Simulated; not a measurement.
The numbers below are computed, except where a source is named.
The lawrencium ion Lr29+, 74 electrons, occupied as [Xe] 4f14 5d6.

Level of theory: non-relativistic Kohn-Sham, TPSS, spin-polarised, spherical densities, point nucleus; open shells are filled with parallel spins first (spin-orbit coupling, left out, can overturn this in heavy ions); meta-GGA in the generalised Kohn-Sham scheme; relativity is left out, which matters for an element this heavy (a radial shooting solver on a logarithmic mesh with Libxc functionals).

Energy parts (hartree):
| part | energy |
|---|---|
| total | -33218.0613 |
| kinetic | 33213.4096 |
| electron-nucleus | -76537.2409 |
| Hartree | 10595.2949 |
| exchange-correlation | -489.5249 |

Orbitals (lengths in bohr, moments of r in powers of bohr):
orbital,occ.,eigenvalue (hartree),<1/r>,<r>,<r^2>
1s up,1,-4699.987,102.5,0.01467,0.0002873
1s down,1,-4699.988,102.5,0.01467,0.0002873
2s up,1,-858.7428,24.41,0.06113,0.004374
2s down,1,-858.6799,24.41,0.06112,0.004374
2p up,3,-834.7014,24.46,0.05149,0.003203
2p down,3,-834.6542,24.46,0.05148,0.003203
3s up,1,-246.5165,9.724,0.1507,0.02585
3s down,1,-246.4934,9.725,0.1507,0.02584
3p up,3,-234.5315,9.693,0.1425,0.02345
3p down,3,-234.5082,9.693,0.1425,0.02345
3d up,5,-212.2481,9.655,0.1229,0.01755
3d down,5,-212.2049,9.654,0.1229,0.01755
4s up,1,-86.89414,4.536,0.3134,0.1103
4s down,1,-86.87001,4.535,0.3134,0.1103
4p up,3,-81.12501,4.467,0.3109,0.1093
4p down,3,-81.09288,4.466,0.3108,0.1092
4d up,5,-70.35947,4.337,0.3028,0.1049
4d down,5,-70.30964,4.337,0.3027,0.1048
4f up,7,-55.36019,4.149,0.2815,0.09117
4f down,7,-55.30448,4.151,0.2813,0.09101
5s up,1,-39.74094,2.326,0.5929,0.3907
5s down,1,-39.46977,2.328,0.5928,0.3906
5p up,3,-37.17752,2.264,0.6033,0.4057
5p down,3,-36.90715,2.265,0.6033,0.4060
5d up,5,-32.51628,2.141,0.6241,0.4371
5d down,1,-32.25108,2.140,0.6247,0.4380

The highest occupied level is 5d down at -877.60 eV. Virial ratio -V/T = 2.00014. The spin density at the nucleus is -5.564 e/bohr^3 (1s -0.051, 2s -2.705, 3s -2.482, 4s 2.080, 5s -2.405). Spin moment in Bohr magnetons: 4. For comparison, the ionisation energy in NIST's Atomic Spectra Database is 888 eV (theoretical). In exact Kohn-Sham theory the highest level is minus the ionisation energy, but local and semilocal functionals leave it too shallow, through self-interaction and a potential that decays too fast; potentials with the right tail come closer. Summed over all electrons, <r^2> = 9.436 bohr^2, which gives a Langevin (diamagnetic) susceptibility term of -7.47 x 10^-6 cm^3/mol.

Run time: the calculation behind this took 0.22 s (wall time) on one thread (processor not recorded).
